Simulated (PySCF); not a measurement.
The gradient vanishes at this geometry of SiCH2 (point group C∞v).

```xyz
4

Si     0.0000     0.0000    -0.6995
C      0.0000     0.0000     0.8916
H      0.0000     0.0000    -2.1649
H      0.0000     0.0000     1.9727
```
Charge 0, spin multiplicity 1.

**Question.** A frequency calculation with PBE0-D3(BJ)/def2-SVP, restricted, density fitting (PySCF) follows. What does it show?

**Answer.** Saddle of order 2, 365i, 365i cm⁻¹. Harmonic wavenumbers (cm⁻¹): 365i, 365i, 666, 666, 1294, 2385, 3400. The lowest imaginary mode moves mainly H3. Stepping along it and relaxing lowers the energy by 17.48 kJ/mol: the network is kept, and the end is a trans-bent chain H–Si–C–H, SMILES C#[SiH] (that point against this one: C–Si 1.64 against 1.59 Å; sorted bond angles differing by up to 54°), and the point group is then Cs (minimum). Grid noise in these wavenumbers is a few cm⁻¹. Another start of this set ends 176.9 kJ/mol lower than the final point (C=[Si]; C2v).
